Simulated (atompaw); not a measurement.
PBE PAW (atompaw) dataset for Lr, scalar-relativistic all-electron reference.

* Element: lawrencium (Lr)
* Generator: atompaw 4.2.0.5
* Type: PAW
* Functional: PBE
* Relativity: scalar-relativistic
* Frozen core: [Xe] 4f14 5d10
* Valence charge: 25
* Reference configuration: 5f14 6s2 6p6 6d0 7s0 7p0 (charge +3)
* Partial waves: 6s (bound): rc 1.80 bohr; 7s (bound, empty): rc 1.80 bohr; 6p (bound): rc 2.05 bohr; 7p (bound, empty): rc 2.85 bohr; 6d (bound, empty): rc 2.80 bohr; 6d channel at -1.3 Ry: rc 2.80 bohr; 5f (bound): rc 1.50 bohr; 5f channel at 2.2 Ry: rc 1.50 bohr
* Local potential: bessel scheme, radius 2.60 bohr
* Core correction: smooth core density matched at 1.95 bohr
* Augmentation charge: besselshape compensation charge, radius 2.45 bohr; PAW radius 2.85 bohr; waves and projectors: custom rrkj gramschmidtortho

(1) Estimate the cutoffs (Ry, on a coarse ladder) from which the occupation-weighted sum of valence levels, in a spherical-Bessel basis at the reference potential, stays within 10 and 1 mRy of its value at 400 Ry.

(2) What does a ghost test show?

(3) Is the overlap operator S = 1 + Σ q|β⟩⟨β| positive definite (Bessel basis up to 400 Ry)?

(4) Which valence shell sets the plane-wave cutoff?

Answers

(1) 90 Ry and 140 Ry.

(2) No extra level below or beside the all-electron valence levels (s, p, d, f tested).

(3) Yes: its lowest eigenvalue is 0.25 (s channel).

(4) 5f: its level needs 90 Ry to come within 1 mRy, against 21 Ry for 6p.

The atompaw run behind this took 20 s of wall time on one thread (processor not recorded).
